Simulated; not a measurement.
Basis-set series for `[F][Zn][C]1=CCS1`. Charge 0, multiplicity 1. Geometry: relaxed with PBE0-D4/def2-TZVP. It is one conformer, not always the lowest.

```xyz
9

F    -2.020   -3.673   -0.490
Zn   -1.106   -2.207   -0.232
C    -0.125   -0.614    0.040
C    -0.315    0.673   -0.301
C     0.907    1.303    0.282
S     1.426   -0.357    0.877
H    -1.123    1.147   -0.847
H     1.616    1.725   -0.433
H     0.740    2.002    1.104
```

| functional | basis | functions | energy (Eh) | HOMO (eV) | LUMO (eV) |
| --- | --- | --- | --- | --- | --- |
| PBE0-D4 | def2-SVP | 120 | -2392.37097 | -6.24 | -0.59 |
| PBE0-D4 | def2-QZVPP | 488 | -2393.09364 | -6.42 | -0.98 |
| ωB97M-V | def2-SVP | 120 | -2392.79335 | -8.34 | 0.92 |
| ωB97M-V | def2-QZVPP | 488 | -2393.51945 | -8.54 | 0.45 |

Question: Give the rows for def2-TZVPP. (An estimate is asked.)

Answer: the program gave:
```csv
functional,basis,functions,energy (Eh),HOMO (eV),LUMO (eV)
PBE0-D4,def2-TZVPP,272,-2393.02485,-6.40,-0.96
ωB97M-V,def2-TZVPP,272,-2393.45329,-8.52,0.74
```

Positive LUMOs are unbound and depend on the basis. Scalar relativity is left out up to krypton.

Wall times of runs on this molecule (9 atoms): PBE0-D4/def2-SVP single point, 1.4 s; PBE0-D4/def2-QZVPP single point, 11 s; wB97M-V/def2-TZVPP single point, 14 s; PBE0-D4/def2-TZVP vibrational analysis, 2.8 min. They ran on 4 threads of Arm Neoverse V2. The hosts were shared with other jobs. The program was a development build.
